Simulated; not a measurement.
Reactions of C2H6AlFO, SMILES `C[O][AlH][CH2]F`.

Isolated molecules relaxed with PBE0-D4/def2-TZVP; ΔE leaves out vibrations. CCSD(T)/CBS is the MP2 limit (def2-TZVPP, def2-QZVPP) plus CCSD(T) − MP2 in def2-TZVPP, frozen cores. This one scheme is used for every species. Functionals use def2-TZVPP. def2 core potentials past Kr. For Se, Sn outer-core shells are correlated without core-valence functions, which leaves a few kJ/mol of doubt a bond. Scalar relativity is left out up to krypton. One conformer a species, not always the lowest.

```tsv
reaction	CCSD(T)/CBS(def2) (kJ/mol)
`C[O][AlH][CH2]F` + `C[SiH3]` → `FCC[SiH3]` + `C[O][AlH2]`	15
`C[O][AlH][CH2]F` + HCl → `C[O][AlH][Cl]` + `CF`	-195
`C[O][AlH][CH2]F` + CH₃OH → `[OH][AlH][CH2]F` + `COC`	-22
`C[O][AlH][CH2]F` + `N[SiH2]CCl` → `CN[SiH2]CCl` + `[OH][AlH][CH2]F`	?
`C[O][AlH][CH2]F` + H–F → `C[O][AlH][F]` + `CF`	?
`C[O][AlH][CH2]F` + `[Cl][SnH2][SeH]` → `C[Se][SnH2][Cl]` + `[OH][AlH][CH2]F`	-58
`C[O][AlH][CH2]F` + CH₄ → `[CH3][AlH][CH2]F` + CH₃OH	?
`C[O][AlH][CH2]F` + H₂Se → `C[O][AlH][SeH]` + `CF`	-150
`C[O][AlH][CH2]F` + `[NH2][AlH2]` → `FC[NH][AlH2]` + `C[O][AlH2]`	16
```

Problem. Fill in the missing values. (An estimate is asked.)

Solution. The calculation gave: `C[O][AlH][CH2]F` + `N[SiH2]CCl` → `CN[SiH2]CCl` + `[OH][AlH][CH2]F`: -21.3 kJ/mol; `C[O][AlH][CH2]F` + H–F → `C[O][AlH][F]` + `CF`: -213.4 kJ/mol; `C[O][AlH][CH2]F` + CH₄ → `[CH3][AlH][CH2]F` + CH₃OH: +146.8 kJ/mol.

Largest T1 diagnostic: 0.013, for `C[O][AlH][F]`.

Wall-clock times of runs on species here (2 to 13 atoms): PBE0-D4/def2-TZVPP single point (22 runs), 0.15 to 4.3 s each; MP2/def2-QZVPP single point (14 runs), 4.7 to 35 s each; PBE0-D4/def2-TZVP relaxation (22 runs), 0.65 to 96 s each; CCSD(T)/def2-TZVPP single point (22 runs), 0.25 s to 9.1 min each. They ran on 2 to 4 threads of various AMD EPYC, Arm Neoverse and Intel Xeon processors (where recorded). Some hosts were shared with other jobs. The program was a development build.
